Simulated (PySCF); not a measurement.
Isomers of C3H8O2Si, mass 104.029 u with the commonest isotopes. The calculation used PBE0-D3(BJ)/def2-SVP geometry optimisation, gas phase (PySCF 2.14.0). One conformer each, none proved a minimum here; rigid rotors.

Task: Order these by radius of gyration √(Σ m r²/M), largest first.
A. `[CH3:1][SiH2:2][O:3][C:4]([CH3:5])=[O:6]` with C1–Si2–O3–C4 65°, Si2–O3–C4–C5 179°
B. `[O:1]=[C:2]([OH:3])[CH2:4][CH2:5][SiH3:6]` with O1–C2–O3–H -1°, O1–C2–C4–C5 -23°, C2–C4–C5–Si6 52°
C. `[CH2:1]=[CH:2][CH2:3][SiH:4]([OH:5])[OH:6]` with C1–C2–C3–Si4 94°, C2–C3–Si4–O5 -50°, C3–Si4–O5–H 37°, C3–Si4–O6–H -175°
D. `[CH2:1]1[CH2:2][O:3][SiH2:4][O:5][CH2:6]1` with C6–C1–C2–O3 59°, C1–C2–O3–Si4 -49°, C2–O3–Si4–O5 35°, O3–Si4–O5–C6 -35°
E. `[CH3:1][O:2][CH2:3][SiH2:4][CH:5]=[O:6]` with C1–O2–C3–Si4 180°, O2–C3–Si4–C5 180°, C3–Si4–C5–O6 -2°

Result: E (2.105 Å), B (1.896 Å), A (1.829 Å), C (1.789 Å), D (1.574 Å).

Task: Order these by rotational constant A, smallest first.
A. `[CH3:1][SiH2:2][O:3][C:4]([CH3:5])=[O:6]` with C1–Si2–O3–C4 65°, Si2–O3–C4–C5 179°
B. `[CH2:1]1[CH2:2][O:3][SiH2:4][O:5][CH2:6]1` with C6–C1–C2–O3 59°, C1–C2–O3–Si4 -49°, C2–O3–Si4–O5 35°, O3–Si4–O5–C6 -35°
C. `[CH3:1][O:2][CH2:3][SiH2:4][CH:5]=[O:6]` with C1–O2–C3–Si4 180°, O2–C3–Si4–C5 180°, C3–Si4–C5–O6 -2°
D. `[O:1]=[C:2]([OH:3])[CH2:4][CH2:5][SiH3:6]` with O1–C2–O3–H -1°, O1–C2–C4–C5 -23°, C2–C4–C5–Si6 52°
E. `[CH2:1]=[CH:2][CH2:3][SiH:4]([OH:5])[OH:6]` with C1–C2–C3–Si4 94°, C2–C3–Si4–O5 -50°, C3–Si4–O5–H 37°, C3–Si4–O6–H -175°
F. `[CH2:1]=[C:2]([O:3][CH3:4])[O:5][SiH3:6]` with C1–C2–O3–C4 1°, C1–C2–O5–Si6 -179°

Result: B (4217 MHz), E (4407 MHz), F (5172 MHz), A (5913 MHz), D (6093 MHz), C (6689 MHz).

Task: Order these by out-of-plane moment Σ m c² = (Ia + Ib − Ic)/2, smallest first.
A. `[CH3:1][SiH2:2][O:3][C:4]([CH3:5])=[O:6]` with C1–Si2–O3–C4 65°, Si2–O3–C4–C5 179°
B. `[CH3:1][O:2][CH2:3][SiH2:4][CH:5]=[O:6]` with C1–O2–C3–Si4 180°, O2–C3–Si4–C5 180°, C3–Si4–C5–O6 -2°
C. `[CH2:1]1[CH2:2][O:3][SiH2:4][O:5][CH2:6]1` with C6–C1–C2–O3 59°, C1–C2–O3–Si4 -49°, C2–O3–Si4–O5 35°, O3–Si4–O5–C6 -35°
D. `[O:1]=[C:2]([OH:3])[CH2:4][CH2:5][SiH3:6]` with O1–C2–O3–H -1°, O1–C2–C4–C5 -23°, C2–C4–C5–Si6 52°
E. `[CH2:1]=[C:2]([O:3][CH3:4])[O:5][SiH3:6]` with C1–C2–O3–C4 1°, C1–C2–O5–Si6 -179°
F. `[CH2:1]=[CH:2][CH2:3][SiH:4]([OH:5])[OH:6]` with C1–C2–C3–Si4 94°, C2–C3–Si4–O5 -50°, C3–Si4–O5–H 37°, C3–Si4–O6–H -175°

Result: E (4.65 u·Å²), B (6.18 u·Å²), D (10.36 u·Å²), C (11.77 u·Å²), A (24.05 u·Å²), F (37.47 u·Å²).

```tsv
SMILES	point group	Ia (u·Å²)	Ib (u·Å²)	Ic (u·Å²)	κ	μa (D)	μb (D)	μc (D)
C[SiH2]OC(C)=O	C1	85.47	286.62	323.99	-0.91	0.01	0.90	1.07
C=CC[SiH](O)O	C1	114.67	255.74	295.47	-0.80	0.17	0.26	0.48
C=C(OC)O[SiH3]	Cs	97.72	256.01	344.42	-0.73	1.10	1.74	0.03
C1CO[SiH2]OC1	Cs	119.85	149.53	245.85	0.23	1.76	0.00	0.71
COC[SiH2]C=O	–	75.55	391.70	454.90	-0.94	0.69	0.51	0.06
O=C(O)CC[SiH3]	C1	82.95	301.57	363.80	-0.88	1.89	1.50	0.05
```

Timing: 6 timed runs behind this (PBE0-D3(BJ)/def2-SVP geometry optimisation; inputs of 14 atoms) took 33 s to 2.4 min of wall time each (median 42 s), on one thread of AMD EPYC 9R45 (where recorded). Some hosts were shared with other jobs, which can slow a run.
